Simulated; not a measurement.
Basis sets compared for nido-2,3-C2B4H8 (SiH3 for H, site d on B) (C2H10B4Si). Charge 0, multiplicity 1. Geometry PBE-D4/def2-SVP. The program on 4 threads of Arm Neoverse V1 on a shared host; times are rough, and most runs start from earlier orbitals.

```tsv
atom	x (Å)	y (Å)	z (Å)
B1	1.271	-0.931	0.469
B2	0.177	1.600	0.293
B3	1.362	0.545	-0.536
B4	-0.206	-0.102	-0.117
C5	0.212	-0.588	1.523
C6	-0.352	0.723	1.432
Si7	-1.673	-0.805	-1.291
H8	-0.315	-1.362	2.104
H9	1.728	-2.011	0.184
H10	-0.279	2.631	-0.138
H11	1.896	0.701	-1.606
H12	-1.706	-0.104	-2.625
H13	-3.019	-0.598	-0.638
H14	-1.534	-2.282	-1.557
H15	-1.307	0.934	1.942
H16	2.235	-0.012	0.341
H17	1.511	1.662	0.222
```

Binding counts from free atoms (B doublet, C triplet, Si triplet, H doublet) in the same basis, without a counterpoise term.

```csv
level,functions,energy (Eh),HOMO (eV),LUMO (eV),binding per atom (eV),wall time
PBE-D4/def2-SVP,152,-470.4835,-6.69,-1.57,4.07,1.9 s
PBE0-D4/def2-SVP,152,-470.5615,-7.76,-0.64,4.05,2.6 s
```

Estimate the rows for PBE-D4/def2-TZVP (with forces), PBE0-D4/def2-TZVP.


```csv
level,functions,energy (Eh),HOMO (eV),LUMO (eV),binding per atom (eV),wall time
PBE-D4/def2-TZVP (with forces),283,-470.7704,-6.73,-1.65,4.03,4.8 s
PBE0-D4/def2-TZVP,283,-470.8426,-7.75,-0.71,4.00,7 s
```
